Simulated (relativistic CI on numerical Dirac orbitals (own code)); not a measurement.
**Radial parameters of Pa LV**

Calculated at this level of theory: Dirac-Coulomb-Breit CI, orbitals from a KLI potential per configuration, model QED (radiative potential, 1s self-energy scaled to tabulated hydrogen-like ionisation energies), unscaled Slater integrals (own radial code, finite nucleus).

Slater integrals F^k, G^k are unscaled and averaged over j, outside the closed core [Ar] 3d10; ζ comes from projecting the Hamiltonian with its Breit term on Σ l·s of the shell.

- 4s2 4p6 4d: ζ(4d) = 184940 cm⁻¹; <r>(4d) = 0.3075, <r^2>(4d) = 0.1083 (bohr units).
- 4s2 4p6 4f: ζ(4f) = 38342 cm⁻¹; <r>(4f) = 0.2814, <r^2>(4f) = 0.08917 (bohr units).
- 4s2 4p5 4d2: ζ(4p) = 1.5128e+06, F^2(4d,4d) = 323650, F^4(4d,4d) = 220700, F^2(4p,4d) = 322370, G^1(4p,4d) = 395610, G^3(4p,4d) = 254280, ζ(4d) = 184400 cm⁻¹; <r>(4p) = 0.3088, <r^2>(4p) = 0.1084, <r>(4d) = 0.3076, <r^2>(4d) = 0.1083 (bohr units).

(1) Give the Racah parameters of the d shell in 4s2 4p5 4d2.

Averages of the first 10 configurations, taken without configuration mixing, which lowers the lowest level and can move excited configurations by several eV; other configurations of the list can lie among them:

| Configuration | Parity | States | Average energy above the lowest level (eV) |
| --- | --- | --- | --- |
| 4s2 4p6 4d | even | 10 | 36.7 |
| 4s2 4p6 4f | odd | 14 | 336.1 |
| 4s2 4p5 4d2 | odd | 270 | 391.4 |
| 4s2 4p5 4d 4f | even | 840 | 687.5 |
| 4s 4p6 4d2 | even | 90 | 745.1 |
| 4s 4p6 4d 4f | odd | 280 | 1041.5 |
| 4s2 4p6 5s | even | 2 | 962.7 |
| 4s2 4p6 5p | odd | 6 | 1119.2 |
| 4p6 4d3 | even | 120 | 1459.6 |
| 4p5 4d4 | odd | 1260 | 1810.0 |

## Answers

(1) B = F²/49 − 5F⁴/441 = 4103 cm⁻¹ and C = 35F⁴/441 = 17516 cm⁻¹.

Time and hardware: the run behind this took 1.5 s (wall time) on one thread of Arm Neoverse V2. The host was shared with other jobs, which can slow a run.
